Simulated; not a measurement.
A set of 12 reactions (hydrogenolysis), with CCSD(T)/CBS values in kJ/mol:

| reaction | ΔE |
| --- | --- |
| `[BH2][GeH2][CH2][SiH3]` + H₂ → `[BH2][GeH2][CH3]` + SiH₄ | -15.2 |
| `[SiH3]B[SiH2][SiH3]` + H₂ → `[SiH3]B[SiH3]` + SiH₄ | -6.1 |
| `SC[SiH]1CN1` + H₂ → `C[SiH]1CN1` + H₂S | -72.0 |
| `CC1C=CCC1` + H₂ → `C1=CCCC1` + CH₄ | -61.8 |
| `F[Si](F)(F)CS` + H₂ → `C[Si](F)(F)F` + H₂S | -94.4 |
| `[CH3][SnH]([CH3])[SiH3]` + H₂ → `[CH3][SnH2][SiH3]` + CH₄ | -37.7 |
| `[SiH3][O][SnH2][Cl]` + H₂ → `[Cl][SnH3]` + `O[SiH3]` | 29.0 |
| `CN([SiH2]O)[SiH](O)F` + H₂ → `CN([SiH2]O)[SiH2]O` + H–F | 145.1 |
| `FCC1CC1` + H₂ → `C1CC1` + `CF` | -36.0 |
| `[SH][Al]([SH])[SH]` + H₂ → `[SH][AlH][SH]` + H₂S | 91.7 |
| `CC(C)(C)[O][AlH2]` + H₂ → `[AlH3]` + `CC(C)(C)O` | 122.7 |
| `[CH3][SnH2][CH2][AlH2]` + H₂ → `[CH3][SnH3]` + `[CH3][AlH2]` | -11.7 |

Computed with an electronic-structure code on PBE0-D4/def2-TZVP structures; ΔE is electronic, products minus reactants. CBS: MP2 limit from def2 TZ/QZ plus the TZ coupled-cluster correction, frozen cores. This one scheme is used for every species. Functionals use def2-TZVPP. B3LYP here is the variant with VWN-RPA as its local correlation; programs differ in this. Elements past krypton have def2 core potentials. For Ge, Sn outer-core shells are correlated without core-valence functions, which leaves a few kJ/mol of doubt a bond. Scalar relativity is left out up to krypton. Each species was taken in one conformer, which may not be the lowest.

Give the mean, mean absolute and largest difference (level minus CCSD(T)/CBS, kJ/mol) for: B3LYP-D4, ωB97X-V, ωB97M-V, B2PLYP, PBE, PBE0, B3LYP, HF/def2-TZVPP, MP2/def2-TZVPP, SCS-MP2/def2-TZVPP, HF/def2-QZVPP, MP2/def2-QZVPP, HF/CBS(def2), MP2/CBS(def2). (Estimate.)

Computed: 
| level | mean | mean absolute | largest |
| --- | --- | --- | --- |
| B3LYP-D4 | -3.4 | 4.5 | -14.3 |
| ωB97X-V | -5.0 | 5.3 | -15.8 |
| ωB97M-V | -4.0 | 4.7 | -13.4 |
| B2PLYP | -7.8 | 8.3 | -16.9 |
| PBE | -7.0 | 8.7 | -18.4 |
| PBE0 | -10.1 | 10.5 | -22.3 |
| B3LYP | -14.1 | 14.2 | -27.0 |
| HF/def2-TZVPP | -25.2 | 25.6 | -41.6 |
| MP2/def2-TZVPP | 2.8 | 3.2 | 6.9 |
| SCS-MP2/def2-TZVPP | -2.8 | 3.3 | -11.9 |
| HF/def2-QZVPP | -24.7 | 25.5 | -42.0 |
| MP2/def2-QZVPP | 5.0 | 5.0 | 8.4 |
| HF/CBS(def2) | -24.7 | 25.5 | -42.0 |
| MP2/CBS(def2) | 6.3 | 6.3 | 10.5 |

The largest T1 diagnostic in the set is 0.015, for `[SiH3]B[SiH2][SiH3]` (customary mark 0.02).

CCSD(T)/CBS is a level of theory with its own doubt, and the functionals carry their triple-zeta basis error, so these figures describe this set and don't rank the functionals.

Wall-clock times of runs on species here (2 to 17 atoms): PBE0-D4/def2-TZVPP single point (33 runs), 0.05 to 11 s each on 2 to 4 threads, plus one NVIDIA H100 GPU for 5 of the runs; wB97X-V/def2-TZVPP single point (33 runs), 0.15 to 15 s each on 2 to 4 threads, plus one NVIDIA H100 GPU for 5 of the runs; PBE0-D4/def2-TZVP relaxation (33 runs), 0.15 s to 2.8 min each on 2 to 4 threads, plus one NVIDIA H100 GPU for 5 of the runs; PBE0-D4/def2-TZVP vibrational analysis (23 runs), 0.15 s to 2.7 min each on 2 to 4 threads, plus one NVIDIA H100 GPU for one of the runs. They ran on various AMD EPYC, Arm Neoverse and Intel Xeon processors (where recorded). Some hosts and some GPUs were shared with other jobs. The program was a development build.
